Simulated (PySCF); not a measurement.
H₃Al, charge +1, doublet, at a GFN2-xTB geometry (such geometries of metal compounds can be far from the true shape) (a state made from the parent by changing its charge; the spin is typed, not shown lowest).

The PySCF input:
```python
from pyscf import gto, scf

mol = gto.M(
    atom='''
Al    0.000000   -0.000000    0.000000
H     0.663558   -0.469880    1.381893
H    -0.284627    1.555547   -0.264546
H    -0.378930   -1.085667   -1.117347
''',
    basis='cc-pvtz',
    charge=1,
    spin=1,
    verbose=5,
)

mf = scf.UHF(mol)
mf.kernel()
mf.analyze()
```

Question: What is the computed nuclear repulsion energy (HF/cc-pVTZ in PySCF)?

Answer: 13.4434 Eh

Question: Give the number of basis functions at the level HF/cc-pVTZ.

Answer: 76

Question: Predict the <S^2> from HF/cc-pVTZ.

Answer: 0.781

Question: Give the HOMO energy at the level HF/cc-pVTZ.

Answer: -17.40 eV

Question: Give the total energy at the level HF/cc-pVTZ.

Answer: -243.2530 Eh

These values belong to the state on which the SCF converged, which isn't shown to be the lowest.
